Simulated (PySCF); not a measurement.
## Computed vibrations of Yb(HCS2)3

Yb(HCS2)3 (singlet in the valence; each metal's 4f electrons, 13 of them, lie in its core potential, out of spins and levels). PySCF 2.14.0, RKS B3LYP, Yb lcecp-1-SVP with ECP59, S def2-SVP, C def2-SVP, H def2-SVP; non-relativistic Hamiltonian with scalar-relativistic core potentials where named; density fitting; no spin-orbit coupling. Central differences of gradients.

```xyz
13

Yb    0.0000    0.0000    0.0000
S     2.3122   -0.6656    1.3657
S     2.3122    0.6656   -1.3657
C     3.0597    0.0000    0.0000
H     4.1613    0.0000    0.0000
S    -0.5797    2.3352    1.3657
S    -1.7325    1.6696   -1.3657
C    -1.5298    2.6497    0.0000
H    -2.0807    3.6038    0.0000
S    -1.7325   -1.6696    1.3657
S    -0.5797   -2.3352   -1.3657
C    -1.5298   -2.6497    0.0000
H    -2.0806   -3.6038    0.0000
```

Run from Python with OMP_NUM_THREADS=4. Where DIIS fails, smearing, a level shift and second-order steps follow.
It took 4.7 min on 4 threads of Arm Neoverse V1, with other jobs on the host.

(1) What are the harmonic wavenumbers and infrared intensities?

(2) Is this a minimum?

An lcecp potential fixes the number of 4f electrons, so in runs with it no electron can move into or out of that shell.

Results:

(1) Modes are labelled in D3; negative numbers are unstable modes, those under 60 cm⁻¹ near the noise; a finer grid moves soft modes by up to 10 cm⁻¹.
```tsv
cm⁻¹	km/mol	symmetry
39	0.1	a2
45	0.1	e
45	0.1	e
48	0.1	e
48	0.1	e
56	0.0	a1
126	1.5	a2
154	1.6	e
154	1.6	e
159	0.0	a1
181	43.0	e
181	43.0	e
190	0.1	a2
195	2.8	e
195	2.8	e
396	12.3	e
396	12.3	e
404	0.0	a1
791	9.5	e
791	9.5	e
792	0.0	a1
846	6.2	a2
855	34.5	e
855	34.5	e
983	55.7	e
983	55.7	e
990	379.4	a2
1276	7.3	e
1276	7.3	e
1282	34.5	a2
3107	5.2	e
3107	5.2	e
3107	0.0	a1
```

(2) Yes, within the noise of the softest modes. Ideal gas at 298.15 K and 1 bar: S = 547.4 J/(mol K), Cp = 194.5 J/(mol K), H − H(0 K) = 41.6 kJ/mol (rigid rotor, harmonic modes, spin degeneracy alone, that of the 4f electrons in the core included; the modes under 60 cm⁻¹ make these uncertain).
